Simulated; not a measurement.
Correlation energies from several functionals, in hartree. Species: N [He] 2s2 2p3; Fr [Rn] 7s1; Be2+ [He]. Method: non-relativistic Kohn-Sham, PBE, spin-polarised, spherical densities, point nucleus; computed with a radial shooting solver on a logarithmic mesh with Libxc functionals. Every spin shell is full or empty, so the densities are truly spherical. Functionals are evaluated on that one density, not self-consistently.

| functional | N | Fr | Be2+ |
|---|---|---|---|
| PW92 | -0.42616 | -9.0781 | -0.15007 |
| VWN5 | -0.42858 | -9.1140 | -0.15086 |
| PZ | -0.42060 | -9.0887 | -0.14934 |
| PW91 | -0.19689 | -5.7561 | -0.053036 |
| TPSS | -0.18346 | -5.3647 | -0.046598 |
| revTPSS | -0.19172 | -5.4103 | -0.049116 |
| r2SCAN | -0.18149 | -5.4187 | -0.041501 |
| Tao-Mo | -0.15232 | -5.2494 | -0.031628 |

Run times: 3 timed runs behind this took 0.11 to 0.45 s of wall time each, on one thread (processor not recorded).
